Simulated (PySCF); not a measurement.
**$^{17}$O chemical shifts**

[PySCF 2.14.0 with density-fitted response routines: GFN2-xTB geometry; GIAO PBE0/pcSseg-1 shieldings; no solvent model; one computed conformer; relativity neglected; one averaged value for each set of equivalent atoms]

Shieldings were converted by a linear fit to measured shifts: $^{17}$O (scatter 10.7 ppm rms, 12.2 ppm with the 3 outliers that the fit left out vs liquid water, solution or neat liquid). A few per cent of atoms miss by over 2 rms, more outside the fitted compound classes.

**Question.** Give the $^{17}$O shifts of `C#C[P@@](C)(=O)C=C`, `CCO/C=C\[C@@H]1CC12CC2`, `CO[C@@H](F)[SiH2][SiH2]C[SiH3]`, `C/C(=C/F)O[SiH2]CF`.

**Answer.** 
```json
{"compound": "C#C[P@@](C)(=O)C=C", "environment": "P=O oxygen", "δ (ppm)": "42.9"}
{"compound": "CCO/C=C\\[C@@H]1CC12CC2", "environment": "ether oxygen", "δ (ppm)": "83.7"}
{"compound": "CO[C@@H](F)[SiH2][SiH2]C[SiH3]", "environment": "ether oxygen", "δ (ppm)": "40.7"}
{"compound": "C/C(=C/F)O[SiH2]CF", "environment": "oxygen bonded to C, Si", "δ (ppm)": "50.3"}
```

Timing: 4 timed runs behind this (PBE0/pcSseg-1 NMR shielding; inputs of 14 to 24 atoms) took 41 to 95 s of wall time each, on one thread of Arm Neoverse N1 (where recorded). Some hosts were shared with other jobs, which can slow a run.
